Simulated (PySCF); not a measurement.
**The third ionisation energy along the noble gases**

Calculated with PySCF 2.14 from differences of total energies of unrestricted determinants, without spin-orbit coupling. Values in eV. The last column holds reference values (NIST; (s) semi-empirical, (t) theoretical, else measured). Unmarked ones compare directly (S terms, centres of terms, or small fine structure); those marked * lie between the lowest fine-structure levels and include a spin-orbit shift.

```csv
element,configurations,LDA,PBE,r2SCAN,MP2 (valence),CCSD (valence),CCSD(T) (valence),reference
"Ne (aug-cc-pVTZ with one added diffuse shell each of s, p, d, f type, non-relativistic)",[He] 2s2 2p4 → [He] 2s2 2p3,63.614,63.877,63.618,63.031,63.064,63.082,63.423 *
"Ar (aug-cc-pV(T+d)Z with one added diffuse shell each of s, p, d, f type, non-relativistic)",[Ne] 3s2 3p4 → [Ne] 3s2 3p3,40.842,40.731,40.702,40.211,40.323,40.351,40.735 ± 0.012 (s) *
"Kr (aug-cc-pVTZ-PP with one added diffuse shell each of s, d, f type with ECP10MDF, ECP)",[Ar] 3d10 4s2 4p4 → [Ar] 3d10 4s2 4p3,35.728,35.440,35.575,35.057,35.177,35.200,35.838 ± 0.02 *
"Xe (aug-cc-pVTZ-PP with one added diffuse shell each of d, f type with ECP28MDF, ECP)",[Kr] 4d10 5s2 5p4 → [Kr] 4d10 5s2 5p3,30.812,30.478,30.514,30.002,30.135,30.157,31.05 ± 0.04 (s) *
"Rn (aug-cc-pVTZ-PP with one added diffuse shell each of d, f type with ECP60MDF, ECP)",[Xe] 4f14 5d10 6s2 6p4 → [Xe] 4f14 5d10 6s2 6p3,29.034,28.665,28.596,28.139,28.265,28.284,29.4 ± 1 (s) *
```

For Rn a determinant mixes LS terms or the coupling is close to jj, so these rows are model values.

"Valence" correlates the outer s and p shells and, in groups 3 to 12 and the f block, the outer d or f shell, open or full, or the next shell where the ion has no valence electron left; the wider scheme adds the next inner shell.
